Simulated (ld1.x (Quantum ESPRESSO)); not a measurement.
# Building the RRKJ potential for Zr (Z = 40) (PBE, scalar-relativistic).

Input for ld1.x (Quantum ESPRESSO) 7.5:

```
&input
   title='Zr', zed=40., rel=1, dft='PBE', iswitch=3,
   config='[Kr] 4d2 5s2 5p0',
   nld=3, rlderiv=2.60, eminld=-6.0, emaxld=5.0, deld=0.02
 /
 &inputp
   pseudotype=2, tm=.false., lloc=0,
   nlcc=.true., new_core_ps=.true., rcore=0.25,
   file_pseudopw='Zr.UPF', file_wfcaegen='ae.wfc', file_wfcncgen='nc.wfc', file_beta='beta', file_chi='chi'
 /
3
4P  2  1   6.00   0.00  0.50  0.50  0.0
4D  3  2   2.00   0.00  2.40  2.40  0.0
4S  1  0   2.00   0.00  1.55  1.55  0.0
 &test
   configts(1)='4s2 4p6 4d2 5s2 5p0'
 /
```

Command:

```bash
ld1.x < Zr.in > Zr.out
```

Output (shortened: banner, matrices, multipoles, cross overlaps and the repeated all-electron block are left out):

```
[... start of the log left out ...]
       r > 0.25 : true rho core
      Core charge pseudized with two Bessel functions
      Integrated core pseudo-charge :  24.84

      Wfc   4P  rcut= 0.502  Estimated cut-off energy=      791.69 Ry
      This function has    0 nodes for 0 < r <    0.502

      Wfc   4D  rcut= 2.426  Estimated cut-off energy=       39.63 Ry
      This function has    0 nodes for 0 < r <    2.426

       Warning: n=2, l=1 expected 0 nodes, found 1
       Setting wfc to zero for this iteration
       (This warning will only be printed once per wavefunction)

     ------------------- End of pseudopotential generation -------------------

     Computing logarithmic derivative in   2.59838

       Warning: n=3, l=2 expected 0 nodes, found 1
       Setting wfc to zero for this iteration
       (This warning will only be printed once per wavefunction)

       Warning: n=2, l=0 expected 1 nodes, found 0
       Setting wfc to zero for this iteration
       (This warning will only be printed once per wavefunction)

       Warning: n=1, l=0 expected 0 nodes, found 1
       Setting wfc to zero for this iteration
       (This warning will only be printed once per wavefunction)

 %%%%%%%%%%%%%%%%%%%%%%%%%%%%%%%%%%%%%%%%%%%%%%%%%%%%%%%%%%%%%%%%%%%%%%%%%%%%%%
     Error in routine run_pseudo (1):
     Errors in PS-KS equation
 %%%%%%%%%%%%%%%%%%%%%%%%%%%%%%%%%%%%%%%%%%%%%%%%%%%%%%%%%%%%%%%%%%%%%%%%%%%%%%

     stopping ...
```

The run stopped because the pseudo-atom solver did not find the valence states with the expected number of nodes, which is the usual sign of a ghost state.

The run took about 0.78 s on one core of a shared server CPU.
